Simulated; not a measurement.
All-electron atom: Sg35+ in [Kr] 4d10 4f14 5s2 5p(1/2: 1, 3/2: 4) 5d(3/2: 4, 5/2: 0) (not the ground configuration). Calculated with a radial shooting solver on a logarithmic mesh with Libxc functionals: Dirac Kohn-Sham, PBE, spin-unpolarised, spherical densities, finite nucleus; Fermi nuclear charge, rms radius 5.97 fm (estimated from 0.836 A^(1/3) + 0.57 fm).

X-ray form factor f0, the Fourier transform of the density (f0(0) = 71):

| sin(theta)/lambda (1/angstrom) | f0 (electrons) |
|---|---|
| 0.05 | 70.878 |
| 0.1 | 70.514 |
| 0.15 | 69.915 |
| 0.2 | 69.093 |
| 0.25 | 68.064 |
| 0.3 | 66.846 |
| 0.4 | 63.933 |
| 0.5 | 60.548 |
| 0.6 | 56.891 |
| 0.8 | 49.457 |
| 1 | 42.667 |
| 1.25 | 35.668 |
| 1.5 | 30.192 |
| 2 | 22.324 |

The run behind this took 0.3 s on one thread (processor not recorded).
